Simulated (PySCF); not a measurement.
Compound: C₅H₉NS.
SMILES with atom numbers: `[CH2:1]=[C:2](/[CH:3]=[N:4]\[CH3:5])[S:6][CH3:7]` (hydrogens: H8, H9 on C1; H10 on C3; H11, H12, H13 on C5; H14, H15, H16 on C7)

Structure used (GFN2-xTB), in Å, numbered top down from 1:
```
atom  x, y, z in Å
C1     1.1606   -1.0034    1.4413
C2     0.7289    0.0831    0.8085
C3    -0.6819    0.5051    0.7579
N4    -1.6881   -0.1220    0.3420
C5    -1.6095   -1.4327   -0.2230
S6     1.8895    1.2076    0.0694
C7     0.9377    1.7849   -1.3715
H8     2.2082   -1.2435    1.4938
H9     0.4778   -1.6517    1.9643
H10   -0.8682    1.5097    1.1316
H11   -0.5916   -1.7766   -0.4385
H12   -2.0836   -2.1290    0.4704
H13   -2.2028   -1.4278   -1.1386
H14    1.5769    2.4933   -1.8885
H15    0.7174    0.9410   -2.0189
H16    0.0211    2.2709   -1.0524
```

Computed at PBE0/pcSseg-1 (PySCF, non-relativistic), with Q(14N) = 0.02044 b, Q(33S) = −0.0678 b: N4, 14N (I = 1): χzz = -5.584 MHz, η = 0.383; S6, 33S (I = 3/2): χzz = 46.42 MHz, η = 0.649.

(1) Where would the pure quadrupole (NQR) lines of 14N at N4 fall for the rigid, isolated species?

(2) Find the zero-field quadrupole resonance frequencies of 33S at S6.

Answers

(1) From ν± = (3/4)|χ|(1 ± η/3) and ν0 = |χ|η/2: ν+ 4.722 MHz, ν− 3.654 MHz, ν0 1.068 MHz (imine nitrogen).

(2) From ν = (|χ|/2)√(1 + η²/3): ν = 24.79 MHz (sulfide sulfur).

In a crystal, neighbours and librations shift these lines. GFN2-xTB bond lengths can be off by several hundredths of an ångström, more for odd bonds, and the gradients follow them. These gradients aren't converged with respect to the basis.

One conformer stands for the species.

Time and hardware: a run of the PBE0/pcSseg-1 NMR shielding calculation behind this (16 atoms in its input) took 56 s of wall time on one thread of AMD EPYC, with a peak memory of 0.74 GiB. The host was shared, so the time is rough.
